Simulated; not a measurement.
All-electron atom: Ts in [Rn] 5f14 6d10 7s2 7p3 6f2 (a chosen configuration; the ground configuration is not known). Method: scalar-relativistic Kohn-Sham, SCAN, spin-unpolarised, spherical densities, finite nucleus; meta-GGA in the generalised Kohn-Sham scheme; Fermi nuclear charge, rms radius 6.13 fm (estimated from 0.836 A^(1/3) + 0.57 fm); computed with a radial shooting solver on a logarithmic mesh with Libxc functionals.

Radial electron density D(r) = 4 pi r^2 rho(r):

| r (bohr) | D(r) (e/bohr) |
|---|---|
| 0.001509 | 124.5 |
| 0.002163 | 155.7 |
| 0.0031 | 181.3 |
| 0.004444 | 192.0 |
| 0.00637 | 181.9 |
| 0.00913 | 160.9 |
| 0.01309 | 160.1 |
| 0.01876 | 203.4 |
| 0.02688 | 248.4 |
| 0.03853 | 223.6 |
| 0.05479 | 198.2 |
| 0.07853 | 246.5 |
| 0.1126 | 207.4 |
| 0.1613 | 179.3 |
| 0.2313 | 180.1 |
| 0.3315 | 88.72 |
| 0.4751 | 86.35 |
| 0.681 | 51.50 |
| 0.9761 | 28.02 |
| 1.399 | 14.17 |
| 2.005 | 5.472 |
| 2.874 | 1.768 |
| 4.087 | 0.3803 |
| 5.858 | 0.1566 |
| 8.396 | 0.1708 |
| 12.03 | 0.1360 |
| 17.25 | 0.04594 |
| 24.72 | 0.003361 |

D(r) has 6 maxima, at r = 0.00448, 0.0287, 0.0851, 0.199, 0.453, 8.46 bohr, and minima at 0.0112, 0.0514, 0.144, 0.371, 5.90 bohr, inside which lie 1.76, 10.41, 30.25, 62.69, 115.41 electrons.

The calculation behind this took 0.28 s of wall time on one thread of Arm Neoverse N1. The host was shared with other jobs, which can slow a run.
